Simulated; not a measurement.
Reactions of `C[O][SnH2][F]`.

Program: an electronic-structure code. Geometries: PBE0-D4/def2-TZVP. ΔE: electronic, gas phase. CBS: MP2 limit from def2 TZ/QZ plus the TZ coupled-cluster correction, frozen cores. This one scheme is used for every species. Functionals use def2-TZVPP. B3LYP here is the variant with VWN-RPA as its local correlation; programs differ in this. def2 core potentials past Kr. For In, Sn outer-core shells are correlated without core-valence functions, which leaves a few kJ/mol of doubt a bond. One conformer a species, not always the lowest.

```
                                                                             reaction  CCSD(T)/CBS(def2) (kJ/mol)
          `C[O][SnH2][F]` + `C[NH][InH][CH3]` → `C[NH][SnH]([F])[O]C` + `[CH3][InH2]`                          22
                                       `C[O][SnH2][F]` + H–F → `[F][SnH2][F]` + CH₃OH                           ?
                                           `C[O][SnH2][F]` + H₂ → `[F][SnH3]` + CH₃OH                          13
                                 `C[O][SnH2][F]` + `CNBO` → `C[NH][SnH2][O]C` + `OBF`                          34
`C[O][SnH2][F]` + `C[CH2][Al]([CH3])[OH]` → `C[CH2][SnH2][F]` + `C[O][Al]([CH3])[OH]`                        -110
                       `C[O][SnH2][F]` + `N#CB(F)Cl` → `C[O][SnH]([F])[Cl]` + `N#CBF`                           ?
                                      `C[O][SnH2][F]` + NH₃ → `C[O][SnH2][NH2]` + H–F                          61
                       `C[O][SnH2][F]` + `OC(F)(F)F` → `[F][SnH2][O]C(F)(F)F` + CH₃OH                         -15
  `C[O][SnH2][F]` + `[CH3][InH][O][SiH3]` → `C[O][SnH]([F])[O][SiH3]` + `[CH3][InH2]`                          23
                     `C[O][SnH2][F]` + `N[SiH2]CCl` → `CN[SiH2]CCl` + `[OH][SnH2][F]`                           ?
```

(1) Fill in the missing values. (Estimate.)

Largest T1 diagnostic: 0.015, for `N#CBF`.

## Answers

(1) The calculation gave: `C[O][SnH2][F]` + H–F → `[F][SnH2][F]` + CH₃OH: -28.7 kJ/mol; `C[O][SnH2][F]` + `N#CB(F)Cl` → `C[O][SnH]([F])[Cl]` + `N#CBF`: -15.0 kJ/mol; `C[O][SnH2][F]` + `N[SiH2]CCl` → `CN[SiH2]CCl` + `[OH][SnH2][F]`: -18.3 kJ/mol.

Wall-clock times of runs on species here (2 to 14 atoms): PBE0-D4/def2-TZVPP single point (27 runs), 0.05 to 6.5 s each on 2 to 4 threads, plus one NVIDIA H100 GPU for 3 of the runs; PBE0-D4/def2-TZVP vibrational analysis (22 runs), 0.15 s to 3.2 min each on 2 to 4 threads, plus one NVIDIA H100 GPU for one of the runs. They ran on various AMD EPYC, Arm Neoverse and Intel Xeon processors (where recorded). Some hosts and some GPUs were shared with other jobs. The program was a development build.
